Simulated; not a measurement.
The gradient vanishes at this geometry of HfHCl3.

```xyz
5

Hf     0.0000    -0.0011     0.0000
Cl     2.3468    -0.2524     0.0000
Cl     0.0000     2.4041     0.0000
Cl    -2.3468    -0.2524     0.0000
H      0.0000    -1.8983     0.0000
```
Charge 0, spin multiplicity 1.

Q: Minimum or saddle, according to PBE/def2-TZVP with def2 ECPs, restricted as run?

A: Saddle of order 2, 622i, 53i cm⁻¹. Vibrational wavenumbers (cm⁻¹): 622i, 53i, 100, 106, 329, 350 (the lowest ones). The lowest imaginary mode moves mainly H5. Stepping along it and relaxing lowers the energy by 52.7 kcal/mol: the bonds are kept, in a shape that is tetrahedral (that point against this one: Cl–Hf 2.33 against 2.36/2.41 Å; H–Hf 1.84 against 1.90 Å; sorted bond angles differing by up to 75°), and the point group is then C3v (minimum). Spin–orbit coupling is left out, which matters for heavy atoms.
